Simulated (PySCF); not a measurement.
Compound: CH10GeOSi2.
Cartesian coordinates in Å at the PBE0-D3(BJ)/def2-SVP level; atoms count from 1:
```xyz
15
CH10GeOSi2 angstrom
C     -0.547    2.408   -0.065
O      0.439    1.417   -0.144
Si     0.265   -0.131    0.466
Si     2.212   -1.294   -0.113
Ge    -1.659   -1.230   -0.440
H     -1.505    2.081   -0.513
H     -0.747    2.711    0.979
H     -0.201    3.295   -0.618
H      0.106   -0.094    1.961
H      2.161   -2.656    0.505
H      3.434   -0.584    0.373
H      2.293   -1.447   -1.598
H     -1.695   -2.683    0.075
H     -2.981   -0.549   -0.032
H     -1.593   -1.265   -1.979
```

Level of theory: delta-SCF UKS SCAN, pcX-2 on the ionised atom, pcseg-1 elsewhere, spin-free X2C (PySCF). Every row has its own mixed basis.

```
ionised atom  basis functions  E(ground) (Eh)  binding energy (eV)
          C1              172     -2793.58917              292.362
          O2              172     -2793.61868              537.893
         Si3              183     -2793.64562             1846.574
         Si4              183     -2793.63805             1846.134
```

Q: Fill in the total energy of each core-ionised state.

A: With binding energy = E(ionised) − E(ground) and 27.2114 eV a hartree:

```tsv
atom	binding energy (Eh)	E(ionised) (Eh)
C1	10.7441	-2782.8451
O2	19.7672	-2773.8515
Si3	67.8603	-2725.7853
Si4	67.8442	-2725.7939
```

Q: How much do the ground-state energies differ, and what would follow from using one of them for all holes?

A: They run from -2793.6456 Eh (core basis on Si3) to -2793.5892 Eh (on C1), 0.0564 Eh or 1.53 eV apart, though the state is the same; only basis and grid differ. Pairing the ion of C1 with the ground state of Si3 would put its binding energy 1.53 eV too high.

Lowest listed Si 1s: Si4, bonded to 3 H and Si. Highest, 0.44 eV above it: Si3, bonded to O, H, Ge and Si.

Only 1s holes are shown. One conformer (not necessarily the lowest) at the PBE0-D3(BJ)/def2-SVP geometry, without solvent, vibrations or thermal averaging.

The PySCF run behind this (15 atoms in its input) took 87 s of wall time on one thread of Arm Neoverse N1, with a peak memory of 0.69 GiB. The host was shared with other jobs, which can slow a run.
